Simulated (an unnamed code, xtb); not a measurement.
# C4H9Ag: which of two conformers lies lower

Structure X is `CC(C)[CH2][Ag]`, a singlet and structure Y is `CC(C)[CH2][Ag]`, a singlet. Both are isolated molecules in the gas phase, relaxed with PBE0-D3(BJ)/def2-SVP.

X (Å):

```yaml
atoms:
  - { symbol: C, position_ang: [0.1525, -0.0741, -1.4761] }
  - { symbol: C, position_ang: [-0.7395, 0.7897, -0.5958] }
  - { symbol: C, position_ang: [-2.1862, 0.2905, -0.6718] }
  - { symbol: C, position_ang: [-0.2700, 0.8364, 0.8532] }
  - { symbol: Ag, position_ang: [2.1788, 0.4994, -1.5430] }
  - { symbol: H, position_ang: [-0.1794, -0.0672, -2.5260] }
  - { symbol: H, position_ang: [0.1663, -1.1209, -1.1273] }
  - { symbol: H, position_ang: [-0.7268, 1.8218, -0.9900] }
  - { symbol: H, position_ang: [-2.8627, 0.9266, -0.0778] }
  - { symbol: H, position_ang: [-2.2639, -0.7383, -0.2818] }
  - { symbol: H, position_ang: [-2.5544, 0.2822, -1.7092] }
  - { symbol: H, position_ang: [-0.9449, 1.4416, 1.4791] }
  - { symbol: H, position_ang: [0.7430, 1.2639, 0.9285] }
  - { symbol: H, position_ang: [-0.2336, -0.1780, 1.2849] }
```

Y (Å):

```xyz
14

C    -1.5090    0.1999   -1.6409
C    -0.9703    0.7437   -0.3240
C    -1.0228   -0.3148    0.7700
C     0.4065    1.3646   -0.4691
Ag    1.8989   -0.0090   -1.0643
H    -0.8884   -0.6461   -1.9863
H    -2.5451   -0.1595   -1.5372
H    -1.4924    0.9666   -2.4311
H    -1.6503    1.5653   -0.0115
H    -0.3872   -1.1762    0.4977
H    -2.0483   -0.6857    0.9260
H    -0.6537    0.0783    1.7300
H     0.7728    1.7872    0.4794
H     0.4265    2.1542   -1.2363
```

Problem. Estimate E(Y) − E(X) at the level CCSD(T)/def2-SVP + ΔMP2/def2-TZVPP.

Solution. Calculated at CCSD(T)/def2-SVP + ΔMP2/def2-TZVPP: E(Y) − E(X) = −1.34 kcal/mol, so structure Y lies lower.

Level by level:

```tsv
level	geometry	E(Y) − E(X) (kcal/mol)	departure from the last row (kcal/mol)	job, with rough time for the two
PBE0-D3(BJ)/def2-SVP	PBE0-D3(BJ)/def2-SVP	−1.48	−0.14	optimisation, 96 s
HF/def2-SVP	PBE0-D3(BJ)/def2-SVP	−0.67	+0.67	part of the CCSD(T) run
MP2/def2-SVP	PBE0-D3(BJ)/def2-SVP	−1.41	−0.06	part of the CCSD(T) run
CCSD(T)/def2-SVP	PBE0-D3(BJ)/def2-SVP	−1.28	+0.06	single point
CCSD(T)/def2-SVP + ΔMP2/def2-TZVPP	PBE0-D3(BJ)/def2-SVP	−1.34		single point, 3.5 min
```

The levels shown agree on the order. The largest departure from CCSD(T)/def2-SVP + ΔMP2/def2-TZVPP is that of HF/def2-SVP, 0.67 kcal/mol. Levels run at GFN2-xTB geometries aren't shown. The last row adds to CCSD(T) the change of the MP2 difference between the two basis sets, here −0.06 kcal/mol.

With harmonic frequencies from PBE0-D3(BJ)/def2-SVP (ideal gas, rigid rotor, one conformer each, 298.15 K, 1 atm): the zero-point term adds −0.07 kcal/mol; ΔH is −1.46 and ΔG −1.35 kcal/mol.

The correlated steps freeze 4 core orbitals; the last core shell of Ag is correlated, in a basis made for valence electrons. Atoms past krypton carry core potentials in the def2 sets and no spin–orbit term is included. Mirror images aren't counted in ΔG. Codes used: unnamed code; the last row on 2 threads of Intel(R) Xeon(R) Processor @ 2.50GHz (Skylake/Cascade Lake) on a shared host.

Hardware: 14 timed runs behind this (inputs of 14 atoms), on 2 threads of Intel Xeon at 2.5 GHz (Skylake/Cascade Lake). The machines were shared with other jobs. The unnamed code was a development build.
